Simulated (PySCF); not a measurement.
Consider `O=COCC(F)F` (C3H4F2O2). Non-hydrogen atoms are numbered in `[O:1]=[CH:2][O:3][CH2:4][CH:5]([F:6])[F:7]`.

Computed at M06-2X/def2-TZVP // GFN2-xTB with PySCF (density fitting, grid level 3). Thermal corrections: GFN2-xTB frequencies, unscaled, ideal gas at 298.15 K and 1 bar, quasi-RRHO entropy.

Q: Rank these bonds by dissociation enthalpy, weakest first.
A. C5–H
B. C5–F6
C. C2–H
D. O3–C4

A: D (402 kJ/mol), C (427 kJ/mol), A (453 kJ/mol), B (501 kJ/mol).

Not ranked, since the method can't order them against a listed neighbour: C4–H (431 kJ/mol), C2–O3 (475 kJ/mol).

Q: For C2–H, what are ΔE (electronic) and ΔG(298 K) of the homolysis?

A: ΔE = 452 and ΔG = 390 kJ/mol, beside ΔH = 427 kJ/mol. The radicals are `O=[C]OCC(F)F` and H•.

Note: the order of C2–H and C4–H is undecided: the gaps lie inside the method's error (some 20 kJ/mol, one structure a species); in free energy C5–H and C2–O3 (by 1.9 kJ/mol) differ by less than the method's error (some 20 kJ/mol), so that order is undecided; acyloxyl radicals have several close states, and functionals often give them a symmetry-broken structure, so values with them are uncertain; radicals beside a multiple bond are drawn in one resonance form, and their spin spreads.

Cost: a run of the PySCF calculation behind this (11 atoms in its input) needed 4.6 min of wall time on one thread of Arm Neoverse V2, with a peak memory of 0.6 GiB. The host was shared with other jobs.
